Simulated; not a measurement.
Ideal-gas functions of C₂F₂N₂O₂Zr (`O=C=[N][Zr]([F])([F])[N]=C=O`) at 500 K and 1 bar, from a frequency run at PBE0-D4/def2-TZVP.

Molar mass 213.25 g/mol, point group C2v (symmetry number 2), electronic degeneracy 1, moments of inertia 398.804, 745.054, 963.267 u Å². Harmonic wavenumbers (cm⁻¹, unscaled): 28, 42, 53, 64, 165, 167, 168, 175, 179, 416, 443, 654, 654, 656, 656, 675, 684, 1466, 1475, 2336, 2377.

Use S(trans) = R[1.5 ln M + 2.5 ln T − 1.1517]; rotational temperatures θ = 24.2544 K / I; S(rot) = R[ln(√π/σ · √(T³/θAθBθC)) + 1.5]; for each mode x = 1.438777 ν̃/T, S = R[x/(eˣ − 1) − ln(1 − e⁻ˣ)] and H = RT x/(eˣ − 1); 1 cm⁻¹ = 0.0119627 kJ/mol; R = 8.31446 J/(mol·K).

**Question.** By hand: the entropy, in J/(mol·K).

**Answer.** Translation 186.5. Rotation: θ = 0.0608, 0.0326, 0.0252 K, giving 130.1. Vibration, mode by mode: 29.26, 25.89, 23.96, 22.39, 14.59, 14.49, 14.44, 14.11, 13.92, 7.30, 6.84, 4.18, 4.18, 4.17, 4.17, 3.99, 3.91, 0.65, 0.63, 0.08, 0.07, in all 213.2. Electronic 0.0. Sum 529.8 J/(mol·K).

**Question.** By hand: H − E and G − E in kJ/mol, counted from the electronic energy.

**Answer.** Zero-point energy ½ × 13533 × 0.0119627 = 80.9; thermal vibration 44.7; translation, rotation and pV give 4 RT = 16.6. H − E = 142.2 kJ/mol, and G − E = 142.2 − 500 × 529.8/1000 = -122.7 kJ/mol.

Vibration gives 40 % of the entropy, 101.5 J/(mol·K) of it from the modes under 150 cm⁻¹: soft modes count most, and the harmonic formula is weakest for them. The sum counts one conformer and one mirror image; others add a mixing term.

Wall times of runs on this molecule (9 atoms): PBE0-D4/def2-TZVP relaxation, 90 s; PBE0-D4/def2-TZVP vibrational analysis, 4.8 min. They ran on 4 threads of Arm Neoverse V1. The hosts were shared with other jobs. The program was a development build.
